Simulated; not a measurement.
An input meant for ScBr₃⁺ (charge 1, doublet).

```yaml
crystal:
  periodic: [false, false, false]
  atoms:
    - {symbol: Sc, position_ang: [-0.000090, -0.000054, 0.001057]}
    - {symbol: Br, position_ang: [1.689136, -0.015120, 0.006942]}
    - {symbol: Br, position_ang: [-0.828980, 1.471952, -0.009855]}
    - {symbol: Br, position_ang: [-0.737186, -1.246505, 0.002341]}
basis:
  gaussian: {orbitals: 6-31G}
total_charge: 1
magnetization: {spin_polarized: true, initial_magnetization: 1}
hamiltonian: {xc: {name: SVWN5}, pseudopotentials: {relativity: scalar}}
scf: {omitted_lower_state_checks: [starts]}
output: {forces: true}
```

```sh
$ dft run in.yaml --threads 4 --pin off --events-out ev --progress --plain --max-ram 3916MiB
```

It prints (some lines left out):

```
Functional definition: SVWN5
1414 factors; their error is unknown
mean field evaluation 1: about -232485.1149 eV, gradient 1.4e2 eV
mean field evaluation 2: about -232118.0564 eV, gradient 3.1e2 eV
mean field evaluation 4: about -232545.7086 eV, gradient 2.4e1 eV
mean field evaluation 8: about -232547.9398 eV, gradient 1.5e-1 eV
mean field evaluation 16: about -232547.8871 eV, gradient 2.2e-4 eV
mean field -232547.88713199 eV, -8545.9772254812 hartree, gradient 9.8e-6 eV, S^2 0.750420; 0 other end points of the search recorded, 0 dependent functions left out
reference -232547.88720256 eV, -8545.9772280749 hartree; 63, 62 occupied and 53, 54 virtual orbitals, 1414 factors
Total energy: -232547.88720256 eV, -8545.9772280749 hartree
Relativity: scalar
Atom 0 at    -0.000090    -0.000054     0.001057 Å, force    23.490815    39.682469     0.034880 eV/Å
Atom 1 at     1.689136    -0.015120     0.006942 Å, force    36.053571     0.447790     0.122100 eV/Å
Atom 2 at    -0.828980     1.471952    -0.009855 Å, force   -17.016169    31.788806    -0.231902 eV/Å
Atom 3 at    -0.737186    -1.246505     0.002341 Å, force   -42.528217   -71.919066     0.074923 eV/Å
Dipole moment:    -0.206353    -0.350399     0.001883 e Å
Checks for a lower state left out: starts
```

In this input the geometry is squeezed to about two thirds of its size. Self-consistency was reached. The result belongs to that input, not to the species as meant.

The 6-31G sets use Cartesian d functions.

Run time: the run behind this (4 atoms in its input) took 2.8 s of wall time on 4 threads of AMD EPYC 7R43. The host was shared with other jobs. The program was a development build.
